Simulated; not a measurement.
Abridged output of a molecular run:

```
Functional definition: HF
1688 factors; integrals over basis functions are off by at most 1.3e-3 eV
mean field evaluation 1: about -17365.9104 eV, gradient 5.3e1 eV
mean field evaluation 2: about -17366.1482 eV, gradient 5.3e1 eV
mean field evaluation 4: about -17371.3037 eV, gradient 3.8e0 eV
mean field evaluation 8: about -17371.3658 eV, gradient 2.9e-1 eV
mean field -17371.36602291 eV, -638.3859266072 hartree, gradient 2.4e-6 eV, S^2 0.000000; 0 other end points of the search recorded, 0 dependent functions left out
10 core orbitals not correlated: weight in the atoms' cores, before any rotation towards them, 1.000 or more for the frozen orbitals, at most 0.000 for the correlated occupied ones
reference -17371.36602291 eV, -638.3859266072 hartree; 19, 19 occupied and 252, 252 virtual orbitals, 1688 factors
second order -32.96354339 eV of doubles, -0.00000000 eV of singles
cycle   1  -33.04903301 eV  change   -8.5e-2 eV  update   1.1e-1
cycle   2  -33.68932515 eV  change   -6.4e-1 eV  update   3.0e-2
cycle   3  -33.84078398 eV  change   -1.5e-1 eV  update   1.5e-2
cycle   4  -33.82682843 eV  change    1.4e-2 eV  update   3.1e-3
cycle   5  -33.82518124 eV  change    1.6e-3 eV  update   1.3e-3
cycle   6  -33.82613713 eV  change   -9.6e-4 eV  update   4.0e-4
cycle   7  -33.82595256 eV  change    1.8e-4 eV  update   1.4e-4
cycle   8  -33.82585183 eV  change    1.0e-4 eV  update   4.2e-5
cycle   9  -33.82585745 eV  change   -5.6e-6 eV  update   1.6e-5
perturbative correction -1.14626572 eV, -0.0421244883 hartree
Total energy: -17406.33814608 eV, -639.6711284288 hartree
```

Its atoms:

Z-matrix (Å, degrees):
```
Si
N 1 1.692
F 1 1.604 2 116.0
N 1 1.695 2 110.2 3 -117.4
C 1 1.885 2 105.5 3 117.1
H 2 1.007 1 119.6 3 -85.4
H 2 1.006 1 122.1 3 65.4
H 4 1.004 1 123.3 2 -43.8
H 4 1.005 1 122.6 2 147.1
F 5 1.399 1 110.4 2 -42.2
H 5 1.095 1 111.9 2 -162.5
H 5 1.095 1 111.0 2 77.1
```

Question: Which basis set was used?
A. def2-TZVPP
B. cc-pV(Q+d)Z
C. def2-QZVPP
D. def2-SVP

Answer: A. It gives 281 functions.

Question: Write the keys of the input that set method, charge and spin (a neutral closed shell needs none for the last two).

Answer: 
```yaml
correlation: {method: ccsd_t}
```

Wall times of runs on this molecule (12 atoms): CCSD(T)/def2-SVP single point, 18 s; CCSD(T)/def2-TZVPP single point, 8.4 min. They ran on 4 threads of Arm Neoverse N1 or Intel Xeon at 2.5 GHz. The hosts were shared, so the times are rough. The program was a development build.
